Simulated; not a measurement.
Reactions of C₂H₆S₂, SMILES `SCCS`.

Gas-phase electronic energies from the program, PBE0-D4/def2-TZVP geometries. CBS: MP2 limit from def2 TZ/QZ plus the TZ coupled-cluster correction, frozen cores. Small cases extrapolate CCSD(T) itself. DFT in def2-TZVPP. Each species was taken in one conformer, which may not be the lowest.

```tsv
reaction	CCSD(T)/CBS(def2) (eV)
`SCCS` + `F[SiH]1CN1` → `F[SiH]1CN1CS` + CH₃SH	0.19
`SCCS` + CH₃OH → `COCS` + CH₃SH	0.35
`SCCS` + `BO` → `BOCCS` + H₂S	?
`SCCS` + `N=CBO` → `OB/C=N/CS` + CH₃SH	0.30
```

Problem. Fill in the missing values. (An estimate is asked.)

Solution. Computed: `SCCS` + `BO` → `BOCCS` + H₂S: +0.33 eV.

Largest T1 diagnostic: 0.014, for `N=CBO`.

Extrapolated directly: `SCCS` + CH₃OH → `COCS` + CH₃SH.

Wall-clock times of runs on species here: PBE0-D4/def2-TZVP vibrational analysis (7 runs), 2.9 s to 2.9 min each. They ran on 2 to 4 threads of various Arm Neoverse and Intel Xeon processors (where recorded). Some shared hosts; development build.
